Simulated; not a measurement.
Reactions of FH5OSi2, SMILES `O[SiH](F)[SiH3]`.

Gas-phase electronic energies from the program, PBE0-D4/def2-TZVP geometries. CCSD(T)/CBS adds triple-zeta CCSD(T) − MP2 to the extrapolated MP2 energy (def2 sets, frozen cores). This one scheme is used for every species, atoms too. DFT in def2-TZVPP. No spin–orbit coupling; open shells (•) take unrestricted orbitals. Spin–orbit coupling would lower the free atoms: a little for F. Bonds to Ge are less sure, by a few kJ/mol each and by 10 to 20 or more in all where they break to atoms, as the def2 sets lack core-valence functions. Scalar relativity is left out up to krypton. Each species was taken in one conformer, which may not be the lowest.

```csv
reaction,PBE0-D4 (kJ/mol),MP2/CBS(def2) (kJ/mol),CCSD/CBS(def2) (kJ/mol),PBE-D4 (kJ/mol),CCSD(T)/CBS(def2) (kJ/mol)
`O[SiH](F)[SiH3]` + `BO` → `BO[SiH](O)[SiH3]` + H–F,48,43,47,51,45
`O[SiH](F)[SiH3]` + NH₃ → `N[SiH](O)F` + SiH₄,-76,-94,-90,-68,-88
`O[SiH](F)[SiH3]` + `CN[SiH2]Cl` → `CN([SiH3])[SiH2]Cl` + `O[SiH2]F`,-47,-74,-63,-40,-63
`O[SiH](F)[SiH3]` + `[SiH3]`• → `O[SiH](F)[SiH2]`• + SiH₄,-14,-13,-14,-16,-14
`O[SiH](F)[SiH3]` + `C[SiH](O)O` → `C[Si@H](O)O[Si@@H](O)F` + SiH₄,-143,-164,-161,-133,-159
`O[SiH](F)[SiH3]` + `[SH][GeH3]` → `O[SiH](F)[S][GeH3]` + SiH₄,-80,-98,-86,-75,-87
`O[SiH](F)[SiH3]` + F• → `O[SiH](F)[SiH2]`• + H–F,-199,-230,-196,-224,-203
`O[SiH](F)[SiH3]` + `[OH]`• → `O[SiH](F)[SiH2]`• + H₂O,-136,-161,-130,-152,-137
`O[SiH](F)[SiH3]` + silanol → `F[SiH]([SiH3])O[SiH3]` + H₂O,-18,-21,-21,-15,-21
`O[SiH](F)[SiH3]` + `[OH][AlH2]` → `O[SiH]([SiH3])[O][AlH2]` + H–F,19,17,19,24,18
```

Largest T1 diagnostic: 0.015, for `[SiH3]`•.

Wall times of runs on species here (2 to 14 atoms): PBE-D4/def2-TZVPP single point (22 runs), 0.2 to 8.5 s each on 2 to 4 threads, plus one NVIDIA H100 GPU for one of the runs; PBE0-D4/def2-TZVP vibrational analysis (20 runs), 0.8 s to 5 min each on 2 to 4 threads. They ran on various AMD EPYC, Arm Neoverse and Intel Xeon processors (where recorded). Some hosts and some GPUs were shared, so the times are rough. The program was a development build.
